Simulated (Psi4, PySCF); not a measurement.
PySCF was given this input:
```python
from pyscf import gto, scf, cc

mol = gto.Mole()
mol.atom = '''
    C    -2.15067560    0.74350382    0.15158791
    C    -1.05986199    0.08425735   -0.57504673
    C    -0.61103755   -1.28156411    0.06243273
    O     0.71985863   -1.05379853    0.45559543
    C     1.12041832    0.18444962    0.10502653
    O     2.20097324    0.62109308    0.31602604
    O     0.13788609    0.85047907   -0.51530029
    H    -1.92380132    1.40052163    0.96689958
    H    -3.16763097    0.57378294   -0.13574301
    H    -1.31982611   -0.06193467   -1.63134197
    H    -1.20932328   -1.53438179    0.94204435
    H    -0.64222117   -2.10405719   -0.65643091
'''
mol.basis = 'sto-3g'
mol.spin = 1
mol.verbose = 4
mol.build()

mf = scf.UHF(mol)
mf.kernel()

mycc = cc.CCSD(mf, frozen=7)
mycc.kernel()
et = mycc.ccsd_t()
print('E(CCSD(T)) = %.10f' % (mycc.e_tot + et))
```

Q: Give the equivalent Psi4 input.

A: This is not unique; one that fits is 
```
memory 2 GB

molecule mol {
0 2
  C    -2.150676    0.743504    0.151588
  C    -1.059862    0.084257   -0.575047
  C    -0.611038   -1.281564    0.062433
  O     0.719859   -1.053799    0.455595
  C     1.120418    0.184450    0.105027
  O     2.200973    0.621093    0.316026
  O     0.137886    0.850479   -0.515300
  H    -1.923801    1.400522    0.966900
  H    -3.167631    0.573783   -0.135743
  H    -1.319826   -0.061935   -1.631342
  H    -1.209323   -1.534382    0.942044
  H    -0.642221   -2.104057   -0.656431
}

set basis sto-3g
set reference uhf
set freeze_core true
set mp2_type conv
set scf_type pk
set puream true
set d_convergence 1e-8

energy('ccsd(t)')
print_variables()
```

Both were run: PySCF gave -374.421745 Eh and Psi4 -374.421745 Eh, 0.000 mEh apart.
